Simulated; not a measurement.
Reactions of C2H7ClGeS (`C[S][GeH]([CH3])[Cl]`).

Computed with an electronic-structure code on PBE0-D4/def2-TZVP structures; ΔE is electronic, products minus reactants. CCSD(T)/CBS is the MP2 limit (def2-TZVPP, def2-QZVPP) plus CCSD(T) − MP2 in def2-TZVPP, frozen cores. This one scheme is used for every species. Functionals use def2-TZVPP. For Ge, Se outer-core shells are correlated without core-valence functions, which leaves a few kJ/mol of doubt a bond. Scalar relativity is left out up to krypton. Each species was taken in one conformer, which may not be the lowest.

```csv
reaction,CCSD(T)/CBS(def2) (kcal/mol)
`C[S][GeH]([CH3])[Cl]` + `C=C(N)[SiH3]` → `C[S][GeH2][Cl]` + `C=C([SiH3])NC`,16.3
`C[S][GeH]([CH3])[Cl]` + H₂O → `[CH3][GeH]([OH])[Cl]` + CH₃SH,3.0
`C[S][GeH]([CH3])[Cl]` + H–F → `[CH3][GeH]([F])[Cl]` + CH₃SH,?
`C[S][GeH]([CH3])[Cl]` + `CBO` → `CBOC` + `[CH3][GeH]([SH])[Cl]`,8.0
`C[S][GeH]([CH3])[Cl]` + `BC1=CB1` → `CBC1=CB1` + `C[S][GeH2][Cl]`,?
`C[S][GeH]([CH3])[Cl]` + `C=C1C[Se]1` → `C/C=C1/C[Se]1` + `[CH3][GeH]([SH])[Cl]`,-7.5
`C[S][GeH]([CH3])[Cl]` + `C[SiH](N)O` → `CN[SiH](C)O` + `C[S][GeH2][Cl]`,18.1
```

Question: Fill in the missing values. (Best estimate.)

Answer: The calculation gave: `C[S][GeH]([CH3])[Cl]` + H–F → `[CH3][GeH]([F])[Cl]` + CH₃SH: -3.9 kcal/mol; `C[S][GeH]([CH3])[Cl]` + `BC1=CB1` → `CBC1=CB1` + `C[S][GeH2][Cl]`: -2.4 kcal/mol.

Largest T1 diagnostic: 0.013, for `BC1=CB1`.

Wall times of runs on species here: CCSD(T)/def2-TZVPP single point (18 runs), 0.25 s to 5.6 min each. They ran on 2 to 4 threads of various AMD EPYC, Arm Neoverse and Intel Xeon processors (where recorded), plus one NVIDIA H100 GPU for 2 of the runs. Some shared hosts and GPUs; development build.
